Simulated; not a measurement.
Polarisability of neutral seaborgium, [Rn] 5f14 6d4 7s2, at imaginary frequency. All-electron calculation, non-relativistic Kohn-Sham, LB94 model potential, spin-polarised, spherical densities, point nucleus; open shells are filled with parallel spins first (spin-orbit coupling, left out, can overturn this in heavy ions); relativity is left out, which matters for an element this heavy. Program: a radial shooting solver on a logarithmic mesh with Libxc functionals. Response by self-consistent Sternheimer equations with the Hartree and adiabatic LDA kernel.

w (hartree),alpha1(iw) (bohr^3)
0.00266,94.87
0.0143,94.10
0.0360,90.08
0.0697,79.63
0.118,62.87
0.186,44.81
0.280,30.11
0.413,19.81
0.605,12.92
0.892,8.253
1.35,5.038
2.12,2.833
3.59,1.402
6.94,0.5493
17.5,0.1267

Static values: alpha1 = 94.90 bohr^3 (14.06 angstrom^3; uncoupled 194.3). C6 = 1266, triple-dipole C9 = 82510 atomic units. One-pole (London) frequency 4 C6 / (3 alpha1^2) = 0.187 hartree, against 0.254 for minus the highest occupied eigenvalue. Recommended static value: 40 bohr^3 (Schwerdtfeger and Nagle, 2023 table).

The run behind this took 2.5 s of wall time on one thread (processor not recorded).
